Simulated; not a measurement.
Two isomers of CH7BSSi: A = `B[SiH](C)S`, B = `CB([SiH3])S`.

Computed with an electronic-structure code on PBE0-D4/def2-TZVP structures; ΔE is electronic, products minus reactants. CCSD(T)/CBS adds triple-zeta CCSD(T) − MP2 to the extrapolated MP2 energy (def2 sets, frozen cores). Functionals use def2-TZVPP. B3LYP here is the variant with VWN-RPA as its local correlation; programs differ in this. One conformer a species, not always the lowest.

A:

```xyz
11

B    -0.559    1.030    1.625
Si    0.302    0.387   -0.071
C     0.155   -1.460   -0.350
S    -0.569    1.492   -1.696
H    -1.180    2.050    1.690
H    -0.427    0.400    2.635
H     1.754    0.731    0.051
H    -0.891   -1.760   -0.432
H     0.667   -1.755   -1.269
H     0.610   -2.003    0.483
H     0.139    0.887   -2.665
```

B:

Z-matrix (Å, degrees):
```
C
B 1 1.563
H 1 1.096 2 110.0
H 1 1.096 2 109.9 3 -115.4
H 1 1.093 2 114.7 3 122.4
Si 2 2.023 1 121.4 3 57.2
S 2 1.776 1 123.6 3 -122.8
H 6 1.492 2 109.9 1 -59.0
H 6 1.488 2 113.3 1 179.9
H 6 1.492 2 109.9 1 58.7
H 7 1.349 2 99.9 1 0.1
```

(1) Which isomer does CCSD(T)/CBS put lower? Give the gap. (Estimate.)

(2) Give E(B) − E(A) in kcal/mol with B3LYP, CCSD/def2-TZVPP, BLYP-D4, B2PLYP, HF/def2-TZVPP, ωB97M-V, LDA (SPW92). (An estimate is asked.)

(3) Does the order hold for the free energy at 298.15 K (harmonic terms from PBE0-D4)? (Estimate.)

Largest T1 diagnostic: 0.014.

## Answers

(1) The program gave: B, by 13.2 kcal/mol.

(2) Computed: B3LYP -14.3, CCSD/def2-TZVPP -13.1, BLYP-D4 -15.5, B2PLYP -14.1, HF/def2-TZVPP -9.5, ωB97M-V -13.5, LDA (SPW92) -19.8. None reverses the order clearly.

(3) Computed: Yes: G(B) − G(A) = -13.2 kcal/mol, for one conformer each. Modes under 60 cm⁻¹, often nearly free rotors, make the harmonic entropy too high.

At CCSD(T), def2-SVP lies −7.6 kcal/mol from the extrapolated value and def2-TZVPP −0.9 kcal/mol. From BLYP to BHLYP (50 % exact exchange), in def2-TZVPP and without D4, E(B) − E(A) moves by +2.6 kcal/mol.

Wall-clock times of runs on species here (11 atoms): BLYP-D4/def2-TZVPP single point (2 runs), 2.9 to 5.5 s each; CCSD(T)/def2-SVP single point (2 runs), 4.3 to 7.5 s each; B97M-V/def2-TZVPP single point (2 runs), 12 to 23 s each; wB97M-V/def2-TZVPP single point (2 runs), 15 to 31 s each; PBE0-D4/def2-TZVP vibrational analysis (2 runs), 3 to 5.8 min each; CCSD(T)/def2-TZVPP single point (2 runs), 5.2 to 13 min each. They ran on 2 threads of AMD EPYC 7R32 or Arm Neoverse N1. The hosts were shared, and the program was a development build.
